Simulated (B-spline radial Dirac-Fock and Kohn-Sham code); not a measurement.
**Scattering functions of Ac³²⁺**

System: the Ac³²⁺ ion, configuration [Kr] 4d10 4f11.

Method: configuration-average Dirac-Fock orbitals. Computed with an atomic code on a B-spline grid. f₀ is the Fourier transform of the spherical electron density, S the Waller-Hartree incoherent function, and s = sin θ/λ.

| s (Å⁻¹) | f₀ | S |
| --- | --- | --- |
| 0 | 57.000 | 0.000 |
| 0.08 | 56.783 | 0.155 |
| 0.1 | 56.661 | 0.242 |
| 0.12 | 56.513 | 0.348 |
| 0.15 | 56.242 | 0.540 |
| 0.19 | 55.791 | 0.860 |
| 0.23 | 55.242 | 1.247 |
| 0.28 | 54.423 | 1.819 |
| 0.34 | 53.262 | 2.623 |
| 0.42 | 51.442 | 3.862 |
| 0.51 | 49.090 | 5.432 |
| 0.63 | 45.595 | 7.705 |
| 0.77 | 41.249 | 10.453 |
| 0.94 | 35.988 | 13.719 |
| 1.15 | 30.082 | 17.452 |
| 1.4 | 24.437 | 21.402 |
| 1.72 | 19.516 | 25.821 |
| 2.1 | 16.123 | 30.365 |
| 2.57 | 13.634 | 35.000 |
| 3.15 | 11.208 | 39.285 |
| 3.85 | 8.636 | 42.905 |
| 4.72 | 6.434 | 46.049 |
| 5.77 | 5.095 | 48.720 |

f₀ starts at the number of electrons, 57, and has fallen to half at s ≈ 1.22 Å⁻¹. The sum of ⟨r²⟩ over the electrons is 4.616 bohr².
